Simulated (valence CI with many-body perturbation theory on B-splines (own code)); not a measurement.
**Bh⁶⁶⁺: magnetic and hyperfine properties of the levels**

Calculated by configuration interaction combined with many-body perturbation theory (CI+MBPT): five valence electrons over a frozen Dirac-Fock core [Kr], a basis of 7 s, 7 p, 8 d, 6 f, 4 g, 1 h functions for each j, with the one-electron correlation potential Σ1, the two-electron term Σ2, the three-electron term Σ3, Breit, model QED; selected CI, second order for the rest (own B-spline code, finite nucleus).

The last digits are not significant, and no measured levels were compared; by estimate large intervals hold to a few tenths of a per cent, small ones and those within an open d or f shell to about a per cent. The list stops below the first excitations out of the core. Only levels of the ground parity were solved; by the run's estimate the other parity begins above the list, which can be wrong where configurations are misplaced.

A/g_I is the dipole constant over the nuclear g factor μ/I (μ in nuclear magnetons, uniformly magnetised nucleus), B/Q the quadrupole constant per barn. Both hold the static response of the core; the bare values leave it out. Large factors of s and p1/2 electrons are usually good to 5 to 10 %; those of open d and f shells near neutrality can be off by tens of per cent, and small factors of p3/2, d and f electrons come from cancelling terms and can be off by a factor of two or in sign, in half-filled shells by more. B is blank for J = 1/2, where it vanishes, and for nearly pure S terms. Energies count from the lowest level.

Levels are named by their leading jj configuration (3d3/2^4 stands for four electrons in 3d with j = 3/2), which in mixed levels can hold well under half, so a name can repeat and another be missing. Letters in brackets count levels of one name in rising energy.

```csv
Level,E (cm⁻¹),g,A/g_I (MHz),A/g_I bare,B/Q (MHz/b),B/Q bare
(4d3/2^4 4d5/2) J=5/2,0,1.215,41100,43800,95100,90800
(4d3/2^3 4d5/2^2) J=5/2 [a],932780,1.310,20300,23700,27400,25800
(4d3/2^3 4d5/2^2) J=7/2 [a],991130,1.169,46200,48300,112000,108000
(4d3/2^3 4d5/2^2) J=3/2 [a],1001700,1.101,65200,66900,84900,81900
(4d3/2^3 4d5/2^2) J=11/2,1002300,1.086,64600,66000,-21500,-22100
(4d3/2^3 4d5/2^2) J=9/2,1030800,1.124,56400,58100,107000,103000
(4d3/2^3 4d5/2^2) J=5/2 [b],1052400,1.116,58600,60200,-11600,-11000
(4d3/2^3 4d5/2^2) J=7/2 [b],1072300,1.050,72300,73400,-127000,-122000
(4d3/2^3 4d5/2^2) J=1/2,1080100,1.678,-44400,-37200,,
(4d3/2^3 4d5/2^2) J=3/2 [b],1175700,0.812,118000,117000,-122000,-118000
```

Time and hardware: the calculation behind this took 2.6 min of wall time on one thread of Arm Neoverse V1. The host was shared, so the time is rough.
